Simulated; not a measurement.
Reactions of CH$_{6}$AlNSi, SMILES `[SiH3][CH]1[NH][AlH]1`.

Calculated with an electronic-structure code (gas phase, PBE0-D4/def2-TZVP geometries, no zero-point term in ΔE). CCSD(T)/CBS is the MP2 limit (def2-TZVPP, def2-QZVPP) plus CCSD(T) − MP2 in def2-TZVPP, frozen cores. This one scheme is used for every species. Elements past krypton have def2 core potentials. For Sn outer-core shells are correlated without core-valence functions, which leaves a few kJ/mol of doubt a bond. One conformer a species, not always the lowest.

Q: Order these by ΔE at CCSD(T)/CBS, lowest first. (Best estimate.)
A. `[SiH3][CH]1[NH][AlH]1` + `B[SiH](C)N=C` → `B[SiH2][CH]1[NH][AlH]1` + `C=N[SiH2]C`
B. `[SiH3][CH]1[NH][AlH]1` + `[OH][SnH2][OH]` → `[OH][SnH2][O][SiH3]` + `[CH2]1[NH][AlH]1`
C. `[SiH3][CH]1[NH][AlH]1` + `OB(O)O[SiH3]` → `OB(O[SiH3])O[SiH3]` + `[CH2]1[NH][AlH]1`
D. `[SiH3][CH]1[NH][AlH]1` + `CSC=O` → `O=[CH][Al]1[NH][CH]1[SiH3]` + CH₃SH
E. `[SiH3][CH]1[NH][AlH]1` + `[F][AlH][CH](F)[SiH3]` → `F[CH]([SiH3])[AlH][SiH3]` + `F[CH]1[NH][AlH]1`
F. `[SiH3][CH]1[NH][AlH]1` → `[AlH2][CH]1N[SiH2]1`

A: B (-97.6 kJ/mol), C (-69.2 kJ/mol), A (-0.3 kJ/mol), F (+10.1 kJ/mol), D (+51.4 kJ/mol), E (+243.4 kJ/mol).

Largest T1 diagnostic: 0.016, for `O=[CH][Al]1[NH][CH]1[SiH3]`.

Wall-clock times of runs on species here: PBE0-D4/def2-TZVP vibrational analysis (10 runs), 7.5 s to 2.9 min each. They ran on 2 to 4 threads of various Arm Neoverse and Intel Xeon processors (where recorded). Some shared hosts; development build.
